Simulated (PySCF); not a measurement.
Unknowns

PySCF calculation with B3LYP/pcJ-1 coupling constants, σ from GIAO-PBE0/pcSseg-1 and structure optimised with GFN2-xTB; one conformer, no solvent model, equivalent nuclei averaged, non-relativistic Hamiltonian.

Referencing at the same level of theory: $^{1}$H and $^{13}$C against TMS. Multiplet labels drop J under 1 Hz and among equivalent protons, and merge close values. Unscaled 3J(H,H) run several per cent high. Splittings of carbon signals by F and P are missing where no couplings were computed. Where no couplings were computed, multiplicities follow the n + 1 count of equivalent neighbours, and m marks all less simple cases (inequivalent or close neighbours, rings, F or P nearby). Shifts are as computed. Against solution values, carbons near 30 ppm lie about +3 ppm off and those near 130 ppm about +5 ppm. Of 1211 compounds with measured shifts, 218 miss one by over three times the rms of a fit or turn the order of signals round; such compounds aren't used in these exercises.

Task: C$_{5}$HN. $^{1}$H NMR (500 MHz, computed): δ 1.34 (s, 1H). $^{13}$C{$^{1}$H} NMR (computed): δ 112.3, 76.2, 73.6, 71.7, 54.8. What is it?

Result: penta-2,4-diynenitrile (SMILES C#CC#CC#N). The formula gives 6 degrees of unsaturation (no ring in the answer). 5 carbon signals for 5 carbons: no two carbons are equivalent. Carbon types of the structure: 4 × C, 1 × CH, which accounts for all hydrogens. δC 112.3: nitrile carbon; typical of a nitrile. δC 76.2: terminal alkyne carbon; the triple bond shields along its axis, which puts it between sp3 and sp2 carbons. δC 73.6, 71.7, 54.8: alkyne carbon; the triple bond shields along its axis, which puts it between sp3 and sp2 carbons. δH 1.34: hydrogen on a terminal alkyne carbon; it lies on the axis of the triple bond, in its shielding cone.

The data come from this structure; uniqueness wasn't tested.

Task: C$_{4}$H$_{5}$F$_{3}$OSi. $^{1}$H NMR (500 MHz, computed): δ 10.58 (s, 1H), 7.36 (m, 1H), 4.14 (s, 3H). $^{13}$C{$^{1}$H} NMR (computed): δ 200.0, 157.9, 151.6, 130.5. Identify the compound.

Result: SMILES O=C/C([SiH3])=C\C(F)(F)F. The formula gives 2 degrees of unsaturation (no ring in the answer). 4 carbon signals for 4 carbons: no two carbons are equivalent. Carbon types of the structure: 2 × C, 2 × CH, leaving 3 H on heteroatoms. δC 200.0: aldehyde carbonyl carbon; the double bond to the heteroatom, with no lone-pair donor beside it, deshields it most. δC 157.9: α carbon of a C=C–C=O unit; the olefinic region. δC 151.6: β carbon of a C=C–C=O unit; conjugation with the carbonyl draws π density from the β position. δH 10.58: hydrogen on an aldehyde carbonyl carbon; the C=O anisotropy and electron withdrawal place aldehyde protons far downfield.

This is the structure that produced the data.

Wall time of the runs: B3LYP/pcJ-1 indirect spin-spin coupling (7 atoms), 19 s; PBE0/pcSseg-1 NMR shielding (2 runs, 7 to 14 atoms), 5.9 to 81 s each. They ran on one thread of Intel Xeon at 2.5 GHz (where recorded). This isn't a like-for-like benchmark. Some hosts were shared with other jobs.
